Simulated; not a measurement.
Reaction (β-hydride elimination): `CC[SiH](F)[SiH3]` → `F[SiH2][SiH3]` + `C=C`

Program: an electronic-structure code. Geometries: PBE0-D4/def2-TZVP. ΔE: electronic, gas phase. CCSD(T)/CBS is the MP2 limit (def2-TZVPP, def2-QZVPP) plus CCSD(T) − MP2 in def2-TZVPP, frozen cores. This one scheme is used for every species. Functionals use def2-TZVPP. Each species was taken in one conformer, which may not be the lowest.

`CC[SiH](F)[SiH3]`:

```xyz
14

C    -1.324   -0.486    1.836
C    -0.168    0.126    1.047
Si   -0.166   -0.336   -0.760
F    -1.557    0.143   -1.418
Si    1.600    0.659   -1.942
H    -1.288   -0.193    2.888
H    -1.298   -1.578    1.797
H    -2.289   -0.167    1.437
H    -0.183    1.219    1.126
H     0.796   -0.192    1.463
H    -0.120   -1.819   -0.903
H     2.892    0.196   -1.363
H     1.540    2.142   -1.828
H     1.566    0.286   -3.381
```

`F[SiH2][SiH3]`:

Cartesian coordinates in Å:
```
F -1.299 -0.227 1.845
Si -0.634 -0.824 0.509
Si 0.655 0.825 -0.541
H 0.199 -1.991 0.902
H -1.734 -1.293 -0.373
H -0.189 1.986 -0.929
H 1.257 0.234 -1.768
H 1.746 1.291 0.355
```

`C=C`:

```xyz
6

C    -0.427   -0.172   -0.475
C     0.427    0.172    0.475
H    -0.874   -1.160   -0.509
H    -0.716    0.520   -1.259
H     0.874    1.160    0.509
H     0.716   -0.520    1.259
```

| level | ΔE (kcal/mol) |
| --- | --- |
| r2SCANh | 37.6 |
| HF/def2-QZVPP | 26.9 |

Question: What does CCSD(T)/CBS give? (An estimate is asked.)

Answer: Computed: +34.9 kcal/mol. The listed levels differ from it by 2.7, -8.0 kcal/mol.

Largest T1 diagnostic among the species: 0.012.

In def2-TZVPP, CCSD(T) changes the Hartree–Fock value by +7.2 kcal/mol (the triples alone add +0.4 kcal/mol) and MP2 changes it by +10.1 kcal/mol. From r2SCAN to r2SCAN0 (25 % exact exchange), in def2-TZVPP and without D4, ΔE moves by +1.6 kcal/mol.

CCSD(T)/CBS has its own doubt, a few kJ/mol and more with outer-core shells, so smaller differences from it don't rank the levels.

Wall times of runs on species here (6 to 14 atoms): PBE0-D4/def2-TZVPP single point (3 runs), 0.5 to 4.7 s each; PBE0-D4/def2-TZVP relaxation (3 runs), 2.9 to 33 s each; CCSD(T)/def2-TZVPP single point (3 runs), 2.7 s to 8 min each; PBE0-D4/def2-TZVP vibrational analysis (3 runs), 12 s to 4.4 min each. They ran on 2 to 4 threads of AMD EPYC 7R13 or Intel Xeon Platinum 8175M (where recorded). Some hosts were shared with other jobs. The program was a development build.
